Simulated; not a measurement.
The same molecule with X = O, S, Se. PBE0-D4/def2-TZVP geometries, multiplicity 1.

Scalar relativity is left out up to krypton. Spin–orbit coupling is left out; it splits and shifts lone-pair levels of the heavy atoms by tenths of an eV.

```json
{"X": "S", "molecule": "`Clc1cccs1`", "mean X–C bond length / Å": "1.711", "ideal-gas entropy at 298 K and 1 bar (rigid rotor, harmonic PBE0-D4/def2-TZVP) / J/(mol·K)": "314", "size of the dipole moment (PBE/def2-TZVPP) / D": "1.40", "size of the dipole moment (B3LYP/def2-TZVPP) / D": "1.49"}
{"X": "Se", "molecule": "`Clc1ccc[se]1`", "mean X–C bond length / Å": "1.858", "ideal-gas entropy at 298 K and 1 bar (rigid rotor, harmonic PBE0-D4/def2-TZVP) / J/(mol·K)": "327", "size of the dipole moment (PBE/def2-TZVPP) / D": "1.30", "size of the dipole moment (B3LYP/def2-TZVPP) / D": "1.41"}
```

(1) Give the row for X = O, `Clc1ccco1`. (An estimate is asked.)

Answers

(1) Computed: 
```
X     molecule  mean X–C bond length / Å  ideal-gas entropy at 298 K and 1 bar (rigid rotor, harmonic PBE0-D4/def2-TZVP) / J/(mol·K)  size of the dipole moment (PBE/def2-TZVPP) / D  size of the dipole moment (B3LYP/def2-TZVPP) / D
O  `Clc1ccco1`                     1.351                                                                                         302                                            1.40                                              1.54
```

From O to Se the mean X–C bond length rises at each step, by 0.507 Å in all; the ideal-gas entropy at 298 K and 1 bar (rigid rotor, harmonic PBE0-D4/def2-TZVP) rises at each step, by 25 J/(mol·K) in all. Bonds lengthen as the atom grows down the group. Dipoles are sizes alone, and their direction can turn along the series.

B3LYP here is the variant with VWN-RPA as its local correlation; programs differ in this.

Wall-clock times of runs on species here (9 atoms): PBE0-D4/def2-TZVPP single point (3 runs), 2.1 to 4.7 s each on 2 to 4 threads; PBE0-D4/def2-TZVP relaxation (3 runs), 12 to 21 s each on 2 to 4 threads, plus one NVIDIA H100 GPU for one of the runs; PBE0-D4/def2-TZVP vibrational analysis (3 runs), 99 s to 2.3 min each on 2 to 4 threads, plus one NVIDIA H100 GPU for one of the runs. They ran on Arm Neoverse V2 or Intel Xeon 6975P-C (where recorded). Some hosts and some GPUs were shared with other jobs. The program was a development build.
